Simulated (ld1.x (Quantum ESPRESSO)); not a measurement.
## Cutoff test, No, TM

* Element: No (Z = 102)
* Generator: ld1.x (Quantum ESPRESSO) 7.5
* Type: norm-conserving Troullier–Martins (Kleinman–Bylander form)
* Functional: PBEsol
* Relativity: scalar-relativistic
* Frozen core: [Xe] 4f14 5d10 5f14
* Valence charge: 10
* Reference configuration: 6s2 6p6 7s2 7p0
* Partial waves: 6p (bound): rc 2.65 bohr; 6d channel at 0.15 Ry: rc 2.70 bohr; 6s (bound): rc 1.40 bohr
* Local potential: the s channel
* Core correction: none

Occupied shells without a wave of their own: 7s. They enter only through the test configuration that unscreens the potential.

The pseudo-atom Hamiltonian at the reference potential is diagonalised in spherical Bessel functions j_l(qr) that vanish at 20 bohr, with q² up to the cutoff. All-electron valence levels (Ry): 6p -1.8872, 7p -0.0552, 6s -4.7118, 7s -0.3055.

Problem. How do the lowest levels (Ry) of each channel move with the cutoff, and are there ghosts?

Solution.

| cutoff (Ry) | p #1 | p #2 | d #1 | d #2 | s #1 | s #2 | s #3 | f #1 | f #2 | Σ f·Δε (mRy) |
| --- | --- | --- | --- | --- | --- | --- | --- | --- | --- | --- |
| 8 | -1.7826 | -0.0495 | -0.0072 | 0.0726 | -3.7121 | -0.2289 | 0.0151 | 0.1022 | 0.2190 | 2793.7 |
| 15 | -1.8864 | -0.0567 | -0.0182 | 0.0692 | -4.1573 | -0.2572 | 0.0111 | 0.1021 | 0.2189 | 1223.5 |
| 25 | -1.8870 | -0.0568 | -0.0186 | 0.0691 | -4.5959 | -0.2986 | 0.0056 | 0.1021 | 0.2189 | 260.2 |
| 40 | -1.8871 | -0.0569 | -0.0186 | 0.0691 | -4.6546 | -0.3080 | 0.0044 | 0.1021 | 0.2189 | 122.9 |
| 60 | -1.8871 | -0.0570 | -0.0186 | 0.0691 | -4.6937 | -0.3104 | 0.0041 | 0.1021 | 0.2189 | 40.0 |
| 90 | -1.8871 | -0.0570 | -0.0186 | 0.0691 | -4.7092 | -0.3121 | 0.0039 | 0.1021 | 0.2189 | 5.6 |
| 120 | -1.8871 | -0.0570 | -0.0186 | 0.0691 | -4.7107 | -0.3122 | 0.0039 | 0.1021 | 0.2189 | 2.4 |
| 180 | -1.8871 | -0.0570 | -0.0186 | 0.0691 | -4.7117 | -0.3123 | 0.0039 | 0.1021 | 0.2189 | 0.2 |
| 400 | -1.8871 | -0.0570 | -0.0186 | 0.0691 | -4.7118 | -0.3123 | 0.0039 | 0.1021 | 0.2189 | 0.0 |

Result: no extra level below or beside the all-electron valence levels (p, d, s, f tested); 10 mRy is reached at 80 Ry and 1 mRy at 140 Ry.

Its largest configuration-test error is -528 meV.

Timing: the calculation behind this took 6 s on one thread (processor not recorded).
